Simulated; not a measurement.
**Worked example: C3H7I + CHCl2I → C3H6I2 + CH2Cl2**

Species: C3H7I (1-iodopropane) `CCCI`, singlet; CHCl2I (dichloroiodomethane) `ClC(Cl)I`, singlet; C3H6I2 (1,2-diiodopropane) `CC(I)CI`, singlet; CH2Cl2 (dichloromethane) `ClCCl`, singlet. The partners trade H for I; both sit on C, so the bond types are kept.

Shapes, held fixed at every level: PBE0-D4/def2-TZVP. Flexible molecules stand in one conformer, not always the lowest. Programs: an electronic-structure code. Electronic energies: no zero-point or thermal term.

At CCSD(T)/def2-TZVPP; 1 Eh = 2625.50 kJ/mol:

| species | energy (Eh) |
| --- | --- |
| C3H7I | -415.458076 |
| CHCl2I | -1255.212443 |
| C3H6I2 | -712.003166 |
| CH2Cl2 | -958.682638 |

**Question.** Work out ΔE of the reaction at this level.

**Answer.** 
1. Products less reactants: (-712.003166) + (-958.682638) − [(-415.458076) + (-1255.212443)] = -0.015285 Eh = -40.1 kJ/mol.

Other levels give -43.7 (HF/def2-TZVPP) to -32.6 kJ/mol (PBE-D4/def2-TZVPP). No measured value is set beside it here. For atoms past krypton def2 sets carry core potentials with scalar relativity. Correlated rows may include outer-core shells of I, which these sets cover unevenly.

Timing: 24 timed runs behind this (inputs of 5 to 11 atoms) took 1.3 s to 3 min of wall time each (median 7.5 s), on 1 to 4 threads of various AMD EPYC and Arm Neoverse processors (where recorded), plus one NVIDIA H100 GPU for 6 of the runs. Some hosts and some GPUs were shared with other jobs. The program was a development build.
